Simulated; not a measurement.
Values are calculated unless marked as measured or tabulated.
Valence configurations of No II (all share [Rn]). Level of theory: scalar-relativistic Kohn-Sham, LDA (Slater exchange, Perdew-Wang correlation), spin-polarised, spherical densities, point nucleus; open shells are filled with parallel spins first (spin-orbit coupling, left out, can overturn this in heavy ions) (a radial shooting solver on a logarithmic mesh with Libxc functionals). Energies are relative to 5f14 7s1; eigenvalues in eV for spin up.

\begin{tabular}{lrrrrrr}
valence & E (eV) & moment (Bohr magnetons) & e(5f) & e(6d) & e(7p) & e(7s) \\ \hline
5f14 7s1 & 0.000 & 1 & -13.048 & - & - & -10.418 \\
5f14 6d0.5 7s0.5 & 1.946 & 1 & -12.644 & -6.301 & - & -10.211 \\
5f13.5 6d0.5 7s1 & 3.626 & 2 & -15.687 & -7.381 & - & -11.049 \\
5f13.5 7s1 7p0.5 & 4.472 & 2 & -17.163 & - & -6.492 & -11.849 \\
5f14 7p1 & 4.934 & 1 & -14.950 & - & -6.493 & - \\
5f13 6d1 7s1 & 7.994 & 3 & -18.300 & -8.163 & - & -11.585 \\
5f13 7s1 7p1 & 10.427 & 3 & -21.369 & - & -7.322 & -13.186 \\
5f12 7s2 7p1 & 21.480 & 3 & -28.386 & - & -7.824 & -14.367 \\
5f12 6d1 7s1 7p1 & 22.546 & 5 & -26.713 & -11.749 & -7.716 & -14.115 \\
5f12 7s1 7p2 & 27.108 & 5 & -30.006 & - & -8.786 & -15.688 \\
\end{tabular}

NIST lists [Rn] 5f14 7s1 as the ground configuration; this level of theory agrees among the configurations tried. The energies are those of spherical high-spin densities, not of single terms.

Run times: 10 timed runs behind this needed 0.35 to 0.49 s of wall time each (median 0.42 s), on one thread (processor not recorded).
